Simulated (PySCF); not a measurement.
Species: pivaloyl fluoride, C₅H₉FO.
SMILES: `CC(C)(C)C(=O)F`

Computed geometry: GFN2-xTB, gas phase.

Masses are those of the commonest isotopes; rigid-rotor values at the optimised geometry. 

Problem. Give the principal moments of inertia and the rotational constants in GHz.

Solution. Ia = 152.55, Ib = 211.95, Ic = 253.66 u·Å²; 505379 MHz·u·Å²/I gives 3313, 2384 and 1992 MHz, that is A = 3.3130, B = 2.3844, C = 1.9923 GHz.

Problem. Classify the top.

Solution. An asymmetric top: κ = (2 × 2384 − 3313 − 1992)/(3313 − 1992) = -0.41.

Problem. What does the inertial defect say?

Solution. Not planar: Δ = Ic − Ia − Ib = -110.84 u·Å². For a rigid frame Δ = −2 Σ m c², so Σ m c² = 55.42 u·Å² lies off the ab plane: 17.44 from hydrogen and 37.97 from heavier atoms. The atom farthest from that plane is 2.16 Å away.

Problem. Estimate the classical rotational partition function at 25 K, 298.15 K and 500 K.

Solution. Point group Cs, symmetry number σ = 1; q = (√π/σ)·√((kT/h)³/(ABC)), k/h = 20836.6 MHz/K: 5310 at 25 K, 219000 at 298.15 K, 475000 at 500 K.

No GFN2-xTB frequencies stand behind this structure, so it isn't proved a minimum. No vibrational averaging or centrifugal distortion is included, and the geometry carries the error of its method.

Conformer computed: `[CH3:1][C:2]([CH3:3])([CH3:4])[C:5](=[O:6])[F:7]`: C1–C2–C5–O6 0°.

Run time: the B3LYP/pcJ-1 indirect spin-spin coupling run behind this (16 atoms in its input) needed 80 s of wall time on one thread (processor not recorded).
